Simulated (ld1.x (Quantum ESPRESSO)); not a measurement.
**Building the ultrasoft potential for Po (Z = 84) (PBE, fully relativistic).**

ld1.x (Quantum ESPRESSO) 7.5 input, shortened:

```
&input
   title='Po', zed=84., rel=2, dft='PBE', iswitch=3,
   config='[Xe] 4f14 5d10 6s2 6p4', rel_dist='average'
 /
 &inputp
   pseudotype=3, tm=.true., lloc=-1, rcloc=1.10,
   nlcc=.true., new_core_ps=.true., rcore=0.65,
   which_augfun='PSQ', rmatch_augfun=1.15
 /
6
5S  1  0   2.00   0.00  1.05  1.20  0.0
6S  2  0   2.00   0.00  1.05  1.20  0.0
5P  2  1   6.00   0.00  1.20  1.30  0.0
6P  3  1   4.00   0.00  1.20  1.30  0.0
5D  3  2  10.00   0.00  1.10  1.35  0.0
5D  3  2   0.00  -1.70  1.10  1.35  0.0
 &test
   configts(1)='5s2 5p6 5d10 6s2 6p4'
 /
```

Open shells are filled in proportion to 2j + 1 (rel_dist='average').

All-electron outer shells of the reference configuration (PBE, scalar-relativistic, ld1.x):

```json
{"shell": "4d", "level (eV)": "-458.93", "outermost node (bohr)": "0.18", "outermost maximum (bohr)": "0.38"}
{"shell": "4f", "level (eV)": "-173.13", "outermost node (bohr)": "–", "outermost maximum (bohr)": "0.34"}
{"shell": "5s", "level (eV)": "-171.91", "outermost node (bohr)": "0.43", "outermost maximum (bohr)": "0.76"}
{"shell": "5p", "level (eV)": "-106.19", "outermost node (bohr)": "0.47", "outermost maximum (bohr)": "0.83"}
{"shell": "5d", "level (eV)": "-33.23", "outermost node (bohr)": "0.50", "outermost maximum (bohr)": "0.99"}
{"shell": "6s", "level (eV)": "-16.91", "outermost node (bohr)": "0.96", "outermost maximum (bohr)": "1.79"}
{"shell": "6p", "level (eV)": "-5.62", "outermost node (bohr)": "1.11", "outermost maximum (bohr)": "2.30"}
```

(1) Is a potential produced?

## Answers

(1) No. ld1.x (Quantum ESPRESSO) 7.5 stopped with "chargeps: negative rho": the spherical valence density built from the smooth waves and the augmentation charge turned negative at some radius.

The run behind this lasted 0.17 s of wall time on one thread (processor not recorded).
